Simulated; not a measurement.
Gas-phase electronic energies from the program, PBE0-D4/def2-TZVP geometries. CCSD(T)/CBS adds triple-zeta CCSD(T) − MP2 to the extrapolated MP2 energy (def2 sets, frozen cores). This one scheme is used for every species. DFT in def2-TZVPP. For Br outer-core shells are correlated without core-valence functions, which leaves a few kJ/mol of doubt a bond. Scalar relativity is left out up to krypton. One conformer a species, not always the lowest.

Reaction (ligand exchange at the Si–O bond): `C[Si](O)(O)Br` + CH₃OH → `CO[Si](C)(O)Br` + H₂O

| level | ΔE (kJ/mol) |
| --- | --- |
| r2SCAN-D4 | -1.0 |
| HF/CBS(def2) | 2.7 |

What does CCSD(T)/CBS give? (An estimate is asked.)

Computed: -6.1 kJ/mol. The listed levels differ from it by 5.1, 8.8 kJ/mol.

Largest T1 diagnostic among the species: 0.010.

In def2-TZVPP, CCSD(T) changes the Hartree–Fock value by −7.8 kJ/mol (the triples alone add −1.2 kJ/mol) and MP2 changes it by −9.3 kJ/mol. The D4 term adds −7.6 kJ/mol with B3LYP and −4.5 kJ/mol with PBE0; it sums over pairs of atoms, weighted by their polarisabilities, and B3LYP, whose exchange is more repulsive, gets the larger term.

B3LYP here is the variant with VWN-RPA as its local correlation; programs differ in this.

CCSD(T)/CBS has its own doubt, a few kJ/mol and more with outer-core shells, so smaller differences from it don't rank the levels.

Wall times of runs on species here (3 to 13 atoms): PBE0-D4/def2-TZVPP single point (4 runs), 0.2 to 5.5 s each on 2 threads, plus one NVIDIA H100 GPU for one of the runs; PBE0-D4/def2-TZVP vibrational analysis (3 runs), 0.8 to 87 s each on 2 threads, plus one NVIDIA H100 GPU for one of the runs. The processor was AMD EPYC 7R13 (where recorded). Some hosts and some GPUs were shared, and the program was a development build.
